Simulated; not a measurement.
The gradient vanishes at this geometry of [GeH2(OH)]−.

```xyz
5

Ge    -0.0530    -0.5707    -0.5074
O     -0.3262     0.5155     1.0830
H     -0.9263    -0.0399     1.6040
H     -0.2665     0.6360    -1.5951
H      1.5721    -0.3795    -0.5845
```
Charge -1, spin multiplicity 1.

Q: Is this stationary point a minimum or a saddle point for PBE/def2-TZVPD, restricted? Give the evidence from the Hessian.

A: Minimum. Vibrational wavenumbers (cm⁻¹): 202, 476, 639, 641, 856, 899 (the lowest ones). Another start of this set ends 0.34 kcal/mol lower at this level (pyramidal, angles summing to 284°; that end against this one: another conformation, H–Ge–O–H torsions 45° against 134/135°; Cs).
